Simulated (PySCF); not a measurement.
## From computed data to an observable: chemical shift, span and skew from a shielding tensor

B(H)2(F)(HOMe) (CH6BFO), SMILES BF.OC (of its parts, which are bonded in the computed structure), neutral, multiplicity 1. Atoms are numbered in the order given.

```xyz
10

B     -1.1512    -0.0179    -0.1066
H     -1.3997    -0.4393     1.0160
H     -1.7642    -0.4975    -1.0465
F     -0.8844     1.3231    -0.1690
C      1.4068    -0.4321     0.5776
O      0.3994    -0.7006    -0.4097
H      1.1355    -0.8807     1.5459
H      1.4431     0.6584     0.6777
H      2.3772    -0.8100     0.2256
H      0.2881    -1.6523    -0.5525
```

Geometry: B3LYP-D3(BJ)/def2-SVP.

GIAO shieldings from HF/pcSseg-1 run with PySCF, non-relativistic, no solvent. The symmetric part of the tensor of C5 has the principal values 109.5, 123.8, 186.0 ppm. The same nucleus in TMS has σ = 192.6 ppm at this level (PySCF, at its B3LYP-D3(BJ)/def2-TZVP geometry).

Q: Work out the isotropic shielding, the ¹³C shift against TMS, the span and the skew.

A: 
σ(iso) = (σ11 + σ22 + σ33)/3 = 139.8 ppm. δ = σ(ref) − σ(iso) = 192.6 − (139.8) = 52.8 ppm.
Span Ω = σ33 − σ11 = 76.5 ppm. Skew κ = 3(σ(iso) − σ22)/Ω = 0.63. Tumbling in solution averages the tensor to δ; in a static solid the shielding alone would spread this spin-1/2 line over Ω.
